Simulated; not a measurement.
Species: Fl. Configuration: [Rn] 5f14 6d10 7s2 7p2 (a chosen configuration; the ground configuration is not known). Calculated with a radial shooting solver on a logarithmic mesh with Libxc functionals: non-relativistic Kohn-Sham, TPSS, spin-polarised, spherical densities, point nucleus; open shells are filled with parallel spins first (spin-orbit coupling, left out, can overturn this in heavy ions); meta-GGA in the generalised Kohn-Sham scheme; relativity is left out, which matters for an element this heavy.

Unscreened Slater integrals over Kohn-Sham orbitals (eV). They are taken over the spin-up orbitals.

F0(7p,7p): 6.7869
F2(7p,7p): 3.6800
F0(7p,7s): 7.4462
G1(7p,7s): 4.8731
F0(7p,6d): 8.4694
F2(7p,6d): 2.4011
G1(7p,6d): 0.75455
G3(7p,6d): 0.65916
F0(7p,6p): 8.6197
F2(7p,6p): 1.8544
G0(7p,6p): 0.25878
G2(7p,6p): 0.36235
F0(7s,7s): 8.4036
F0(7s,6d): 10.178
G2(7s,6d): 1.4458
F0(7s,6p): 10.445
G1(7s,6p): 0.58766
F0(6d,6d): 16.477
F2(6d,6d): 8.8458
F4(6d,6d): 5.9824
F0(6d,6p): 18.097
F2(6d,6p): 9.5002
G1(6d,6p): 11.636
G3(6d,6p): 7.3471
F0(6p,6p): 20.421
F2(6p,6p): 11.257

Derived for the open shells (J is the average intra-shell exchange parameter used in DFT+U). 7p: J = F2/5 = 0.7360 eV.

Time and hardware: the run behind this needed 5.3 s on one thread (processor not recorded).
